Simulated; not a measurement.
`Cl[CH2][AlH][Cl]` + HI → `ClCI` + `[AlH2][Cl]` at 400 K and 1 bar (substitution at a C–Al bond).

Calculated with an electronic-structure code (gas phase, PBE0-D4/def2-TZVP geometries, no zero-point term in ΔE). CBS: MP2 limit from def2 TZ/QZ plus the TZ coupled-cluster correction, frozen cores. This one scheme is used for every species. def2 core potentials past Kr. For I outer-core shells are correlated without core-valence functions, which leaves a few kJ/mol of doubt a bond. One conformer a species, not always the lowest. Close contacts that the SMILES don't draw, and that count in the energies: Al···Cl 2.46 Å in `Cl[CH2][AlH][Cl]`.

```
           species  CCSD(T)/CBS energy (Eh)  H − E (kJ/mol)  S (J/(mol·K))
`Cl[CH2][AlH][Cl]`              -1201.49759           122.4          357.0
                HI               -298.03592            25.7          215.0
            `ClCI`               -796.46468            92.9          312.6
      `[AlH2][Cl]`               -703.04476            55.2          269.1
```

H − E and S are ideal-gas, rigid-rotor, harmonic terms from PBE0-D4/def2-TZVP, for one conformer and one mirror image of each species. 1 Eh = 2625.50 kJ/mol, R = 8.31446 J/(mol·K).

Question: By hand: ΔE, ΔH, ΔS and ΔG.

Answer: ΔE = (-796.46468) + (-703.04476) − (-1201.49759) − (-298.03592) = 0.02407 Eh = 63.2 kJ/mol. Δ(H − E) = 92.9 + 55.2 − 122.4 − 25.7 = 0.0, so ΔH = 63.2 kJ/mol. ΔS = 312.6 + 269.1 − 357.0 − 215.0 = 9.7 J/(mol·K). ΔG = 63.2 − 400 × (9.7)/1000 = 59.3 kJ/mol.

Question: By hand: the equilibrium constant, and the temperature at which ΔG would vanish if ΔH and ΔS stayed fixed.

Answer: log₁₀ K = −ΔG/(RT ln 10) = -7.7. ΔG = 0 at ΔH/ΔS = 6515 K, far beyond where these terms or the molecules hold.

The number of gas molecules stays the same, so ΔS is small and ΔH decides. A doubt of 5 kJ/mol in ΔE shifts log₁₀ K by 0.7 here. Other conformers and mirror images would add mixing entropy, several J/(mol·K) or more a flexible species. These are equilibria of isolated gas molecules and say nothing of rates. Largest T1 diagnostic: 0.010 (customary marks: 0.02 for closed shells, 0.045 for open ones).

Wall-clock times of runs on species here (2 to 7 atoms): PBE0-D4/def2-TZVP relaxation (4 runs), 1.8 to 23 s each; PBE0-D4/def2-TZVP vibrational analysis (4 runs), 2.9 s to 1.9 min each. They ran on 2 to 4 threads of Arm Neoverse V1 (where recorded). Some hosts were shared with other jobs. The program was a development build.
